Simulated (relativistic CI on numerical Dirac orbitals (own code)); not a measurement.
Calculated at this level of theory: Dirac-Coulomb-Breit CI, separate exchange-only KLI orbitals for each configuration, model QED, unscaled Slater integrals (own radial code, finite nucleus).

Configuration list (outside the closed core [Ar] 3d10): 4s²4p⁶, 4s²4p⁵4d, 4s²4p⁵4f, 4s4p⁶4d, 4s4p⁶4f, 4p⁶4d4f, 4s²4p⁵5s, 4s²4p⁵5p, 4s²4p⁵5d, 4s4p⁶5s, 4s²4p⁵5f, 4s4p⁶5p, 4s²4p⁵5g, 4p⁶4f5s, 4s4p⁶5d, 4s²4p⁵6s, 4s4p⁶5f, 4s²4p⁵6p, 4s4p⁶5g, 4s²4p⁵6d, 4s²4p⁵6f, 4p⁶4d², 4p⁵4d³, 4p⁵4d²4f, 4p⁵4d²5s, 4p⁵4d²5p, 4p⁶4f², 4p⁵4d4f², 4p⁵4f³, 4p⁵4f²5s, 4p⁵4f²5p, 4p⁶4d5s, 4p⁵4d4f5s, 4p⁵4d5s², 4p⁵4d5s5p. Double excitations out of closed p, d and f shells are left out; levels of such configurations are missing from the list, as are those of other unlisted configurations, and high levels can miss mixing partners. These lack a partner that the ground configuration has and come out too high: 4s²4p⁵5d, 4s²4p⁵5f, 4s²4p⁵5g, 4s²4p⁵6s, 4s²4p⁵6p.

At this charge energies of transitions that change n are usually good to better than 1 %, and those within a shell (Δn = 0) to a few per cent.

Outline of the computed level scheme of Cm LXI. Lowest level of each configuration: 4s²4p⁶ ¹S0 at 0.00 eV; 4s²4p⁵4d ³P°0 at 228.98 eV; 4s²4p⁵4f ³D1 at 590.25 eV; 4s4p⁶4d ³D1 at 805.65 eV; 4s4p⁶4f ³F°2 at 1164.86 eV; 4s²4p⁵5s ³P°2 at 1371.65 eV; 4s²4p⁵5p ³P1 at 1453.22 eV; 4p⁶4d² ³F2 at 1615.96 eV.

Some strong electric-dipole decays among the lowest 45 levels: 4s²4p⁵5s ¹P°1 → 4s²4p⁶ ¹S0 (2.0e+13 s⁻¹); 4s²4p⁵4d ³D°1 → 4s²4p⁶ ¹S0 (1.2e+13 s⁻¹); 4s²4p⁵5p ³D2 → 4s²4p⁵4d ³F°3 (1.1e+13 s⁻¹); 4s²4p⁵5p ³D3 → 4s²4p⁵4d ³F°4 (7.9e+12 s⁻¹); 4s4p⁶4d ³D2 → 4s²4p⁵4d ³F°3 (6.9e+12 s⁻¹); 4s²4p⁵5p ³P1 → 4s²4p⁵4d ³D°2 (6.7e+12 s⁻¹); 4s²4p⁵5p ³P1 → 4s²4p⁵4d ³P°1 (6.7e+12 s⁻¹); 4s4p⁶4f ³F°3 → 4s²4p⁵4f ³G4 (6.4e+12 s⁻¹).

LS names give the leading component of a level, which can be under half, so a name can repeat, a term be missing and a line seem to break the LS rules.

Run time: the run behind this took 4.4 s of wall time on one thread of Intel Xeon Platinum 8375C (Ice Lake). The host was shared, so the time is rough.
